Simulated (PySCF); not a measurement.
**Static response to an electric field**

C₅H₁₁BO₂.
Cartesian coordinates in Å at the PBE0-D3(BJ)/def2-SVP level; atoms count from 1:
```
atom  x, y, z in Å
C1    -2.8338    0.4928   -0.8343
C2    -1.9414   -0.3137   -0.2527
C3    -1.0290    0.0454    0.8783
B4     0.4762    0.0328    0.3757
O5     1.0765    1.0583   -0.2886
C6     0.4214    2.2523   -0.6193
O7     1.2043   -1.0932    0.5897
C8     2.5217   -1.2132    0.1152
H9    -3.4455    0.1544   -1.6745
H10   -2.9936    1.5177   -0.4821
H11   -1.8307   -1.3343   -0.6428
H12   -1.3090    1.0257    1.2974
H13   -1.1131   -0.7058    1.6807
H14    0.0095    2.7588    0.2702
H15   -0.4046    2.0759   -1.3275
H16    1.1509    2.9277   -1.0893
H17    3.1204   -0.3154    0.3360
H18    2.5393   -1.3698   -0.9763
H19    2.9847   -2.0839    0.6012
```

Level: wB97X-D/def2-SVPD (PySCF), static field, nuclei fixed, core orbitals frozen in the response. The polarisability tensor in these axes (au):

```
x   93.70 -8.78  6.89
y   -8.78 83.22 -5.69
z    6.89 -5.69 72.23
```

**Question.** Give the principal values, the mean and the anisotropy Δα = √{½[(α1 − α2)² + (α2 − α3)² + (α1 − α3)²]}.

**Answer.** Principal values 69.33, 78.47 and 101.36 au; mean 83.05 au = 12.31 Å³ = 13.69 × 10⁻⁴⁰ C²·m²/J; Δα = 28.57 au (34 % of the mean).

**Question.** What is the dipole moment, and where does it point?

**Answer.** (0.42, 1.09, -0.38) D, 1.23 D in size, pointing from the negative to the positive side. Measured along this direction, the outermost atoms are H11 and H13 at the negative end and H16 at the positive end.

**Question.** Give the principal axes and the span of the nuclei along them.

**Answer.** Largest value along (0.82, -0.49, 0.29), where the nuclei span 7.04 Å; middle along (0.54, 0.83, -0.15), 5.21 Å; least along (-0.17, 0.28, 0.94), 3.46 Å. The response follows the extents in order.

**Question.** Rayleigh depolarisation ratio (linearly polarised light, static tensor)?

**Answer.** ρ = 3Δα²/(45ᾱ² + 4Δα²) = 2449.6/(310382 + 3266.1) = 0.00781.

**Question.** What are the principal values of the traceless quadrupole moment, Θ = ½Σq(3rr − r²1), about the centre of nuclear charge?

**Answer.** -3.77, -0.61, 4.38 D·Å. The values depend on the origin, since the dipole doesn't vanish. The electronic extent ⟨r²⟩ about the same centre is 1216 bohr², a root-mean-square distance of 2.34 Å for the 62 electrons.

**Question.** Sum over states: ᾱ = Σ f/ω², ω in Eh. What share falls to these 10 lowest TDDFT singlets (eV, f)? 6.79, 0.2757; 7.20, 0.0488; 7.67, 0.0242; 7.80, 0.0165; 8.01, 0.0010; 8.09, 0.0086; 8.13, 0.0223; 8.18, 0.1168; 8.49, 0.0069; 8.53, 0.0201.

**Answer.** They add up to 7.57 au, 9.1 % of the 83.05 au; the largest single term is 4.43 au, from the state at 6.79 eV. Terms in order: 4.43, 0.70, 0.30, 0.20, 0.01, 0.10, 0.25, 1.29, 0.07, 0.20 au. Higher excitations give the rest. The strengths listed sum to 0.541.

**Question.** What would n − 1 = 2πNα be for an ideal gas of these molecules at 350 K and 1 atm, electronic part alone?

**Answer.** N = p/kT = 2.0968 × 10¹⁹ cm⁻³, so n − 1 = 2π × N × 12.31 × 10⁻²⁴ cm³ = 1621 × 10⁻⁶ at long wavelengths, for an ideal gas.

Isolated species at its PBE0-D3(BJ)/def2-SVP geometry (one conformer only).

The pairwise dispersion term of wB97X-D wasn't added to the energies; at a given geometry it leaves orbitals and properties as they are.

Timing: the TDDFT wB97X-D/def2-SVPD run behind this (19 atoms in its input) took 3.2 min of wall time on one thread (processor not recorded).
